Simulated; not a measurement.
The numbers below are computed, except where a source is named.
Tc, configuration [Kr] 4d5 5s2 (the NIST ground configuration). Code: a radial shooting solver on a logarithmic mesh with Libxc functionals. Model: Dirac Kohn-Sham, PBEsol, spin-unpolarised, spherical densities, point nucleus; open shells fill j = l - 1/2 first.

Normalised radial functions P(r) = r R(r) (large component), r in bohr:

```
   r/bohr * 3d5/2, o 4d5/2 (the largest magnitude, 1.6, reaches the edge; | marks zero, & curves that meet)
  0.00136                             &
 0.001583                             &
 0.001843                             &
 0.002146                             &
 0.002498                             &
 0.002908                             &
 0.003386                             &
 0.003941                             &
 0.004588                             &
 0.005342                             &
 0.006169                             &
 0.007182                             &
 0.008361                             &
 0.009733                             &
  0.01133                             &
  0.01319                             &
  0.01536                             &
  0.01788                             &
  0.02081                             &
  0.02423                             &
  0.02821                             &
  0.03284                             o*
  0.03823                             o*
   0.0445                             o *
  0.05181                             |o*
  0.06031                             |o *
  0.07021                             |o  *
  0.08174                             | o   *
  0.09516                             | o     *
   0.1108                             |  o      *
    0.129                             |   o        *
   0.1489                             |    o          *
   0.1734                             |    o             *
   0.2019                             |     o               *
    0.235                             |     o                  *
   0.2736                             |     o                    *
   0.3185                             |     o                    *
   0.3708                             |    o                    *
   0.4316                             |  o                    *
   0.5025                             o                    *
    0.585                          o  |               *
    0.681                       o     |           *
   0.7928                    o        |       *
   0.9229                  o          |    *
    1.074                o            |  *
    1.251               o             |*
    1.456                o            |*
    1.695                 o           *
    1.973                  o          *
    2.297                    o        *
    2.675                      o      *
    3.114                        o    *
    3.596                         o   *
    4.186                           o *
    4.873                           o *
    5.673                            o*
    6.605                             &
    7.689                             &
    8.951                             &
    10.42                             &
    12.13                             &
    14.12                             &
    16.44                             &
```

3d5/2: eigenvalue -248.00 eV, 0 radial nodes, <r> = 0.401 bohr, 90 % of the charge inside 0.639 bohr. 4d5/2: eigenvalue -6.487 eV, 1 radial node at r = 0.506 bohr, <r> = 1.74 bohr, 90 % of the charge inside 2.83 bohr.

The calculation behind this took 0.19 s (wall time) on one thread (processor not recorded).
